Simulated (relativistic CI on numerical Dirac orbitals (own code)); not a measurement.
Method of calculation: Dirac-Coulomb-Breit CI, separate exchange-only KLI orbitals for each configuration, a model potential for QED, unscaled Slater integrals (own radial code, finite nucleus).

Configurations in the expansion (outside the closed core 1s2): 2s²2p⁵, 2s2p⁶, 2s²2p⁴3s, 2s²2p⁴3p, 2s²2p⁴3d, 2p⁶3s, 2s2p⁵3s, 2p⁶3p, 2p⁶3d, 2s²2p⁴4s, 2s2p⁵3p, 2s²2p⁴4p, 2s²2p³3s², 2s²2p⁴4d, 2s²2p⁴4f, 2s2p⁵3d, 2s²2p³3s3p, 2s²2p⁴5s, 2s²2p³3s3d, 2s²2p⁴5p, 2s²2p³3p², 2s²2p⁴5d, 2s²2p⁴5f, 2s²2p⁴5g, 2s²2p³3p3d, 2s²2p³3d², 2s2p⁴3s², 2s2p⁵4s, 2s2p⁵4p, 2s2p⁴3s3p, 2s2p⁵4d, 2s2p⁵4f, 2s2p⁴3s3d, 2s2p⁴3p², 2s2p⁴3p3d, 2s2p⁵5s. Levels of other configurations are missing.

At this charge energies of transitions that change n are usually good to better than 1 %, and those within a shell (Δn = 0) to a few per cent.

Outline of the computed level scheme of Cn CIV. Lowest level of each configuration: 2s²2p⁵ ²P°3/2 at 0.0 eV; 2s2p⁶ ²S1/2 at 11925.9 eV; 2s²2p⁴3s ⁴P5/2 at 18453.7 eV; 2s²2p⁴3p ²D°5/2 at 18709.3 eV; 2s²2p⁴3d ²F7/2 at 22118.9 eV; 2s²2p⁴4s ⁴P5/2 at 28258.6 eV; 2s²2p⁴4p ²D°5/2 at 28359.8 eV; 2s²2p⁴4d ²F7/2 at 29745.1 eV.

Some strong electric-dipole decays among the lowest 45 levels: 2s²2p⁴3d ²P3/2 → 2s²2p⁵ ²P°3/2 (1.1e+16 s⁻¹); 2s²2p⁴3d ²D5/2 → 2s²2p⁵ ²P°3/2 (1.0e+16 s⁻¹); 2s²2p⁴3d ²D5/2 → 2s²2p⁵ ²P°3/2 (4.9e+15 s⁻¹); 2s²2p⁴3d ²P1/2 → 2s²2p⁵ ²P°3/2 (4.1e+15 s⁻¹); 2s²2p⁴3d ⁴P1/2 → 2s²2p⁵ ²P°3/2 (2.5e+15 s⁻¹); 2s²2p⁴3s ²P3/2 → 2s²2p⁵ ²P°3/2 (2.1e+15 s⁻¹); 2s2p⁶ ²S1/2 → 2s²2p⁵ ²P°3/2 (1.9e+15 s⁻¹); 2s²2p⁴3s ²P1/2 → 2s²2p⁵ ²P°1/2 (1.4e+15 s⁻¹).

LS names give the leading component of a level, which can be under half, so a name can repeat, a term be missing and a line seem to break the LS rules.

The run behind this needed 3.1 s of wall time on one thread (processor not recorded).
